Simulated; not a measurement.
A single point on C$_{2}$H$_{9}$AlOSi.

```yaml
crystal:
  periodic: [false, false, false]
  atoms:
    - {symbol: C, position_ang: [-1.411833, 1.068657, 0.608941]}
    - {symbol: C, position_ang: [-0.160273, 0.274122, 0.819101]}
    - {symbol: Al, position_ang: [1.675171, 0.888103, 0.558512]}
    - {symbol: O, position_ang: [0.442577, -0.116931, -0.543959]}
    - {symbol: Si, position_ang: [0.122612, -1.599394, -1.232788]}
    - {symbol: H, position_ang: [-1.791471, 1.373201, 1.588570]}
    - {symbol: H, position_ang: [-2.205841, 0.502697, 0.108556]}
    - {symbol: H, position_ang: [-1.219874, 1.977173, 0.034214]}
    - {symbol: H, position_ang: [-0.335333, -0.657148, 1.364049]}
    - {symbol: H, position_ang: [1.905476, 2.342776, -0.030323]}
    - {symbol: H, position_ang: [2.863723, -0.048457, 1.039663]}
    - {symbol: H, position_ang: [0.527773, -2.677680, -0.297130]}
    - {symbol: H, position_ang: [0.906977, -1.661588, -2.486847]}
    - {symbol: H, position_ang: [-1.332584, -1.694832, -1.501460]}
basis:
  gaussian: {orbitals: def2-TZVPP}
hamiltonian: {xc: pbe}
correlation: {method: rpa}
```

```sh
$ dft run in.yaml --threads 4 --pin off --events-out ev --progress --plain --max-ram 10444MiB
```

Output, abridged:

```
Functional definition: PBE
1754 factors; integrals over basis functions are off by at most 1.2e-3 eV
mean field evaluation 1: about -18718.6073 eV, gradient 7.5e1 eV
mean field evaluation 2: about -18718.5893 eV, gradient 7.5e1 eV
mean field evaluation 4: about -18729.3832 eV, gradient 3.0e1 eV
mean field evaluation 8: about -18731.3143 eV, gradient 2.8e-1 eV
mean field evaluation 16: about -18731.3133 eV, gradient 1.6e-4 eV
mean field -18731.31328651 eV, -688.3630667391 hartree, gradient 1.7e-6 eV, S^2 0.000000; 0 other end points of the search recorded, 0 dependent functions left out
13 core orbitals not correlated: weight in the atoms' cores, before any rotation towards them, 1.000 or more for the frozen orbitals, at most 0.000 for the correlated occupied ones
reference -18686.56935945 eV, -686.7187577482 hartree; 15, 15 occupied and 275, 275 virtual orbitals, 1754 factors
Total energy: -18724.36512723 eV, -688.1077265953 hartree
```

Run time 8 s (4 threads of an Arm Neoverse V1 on a shared host); peak host memory 0.89 GiB.
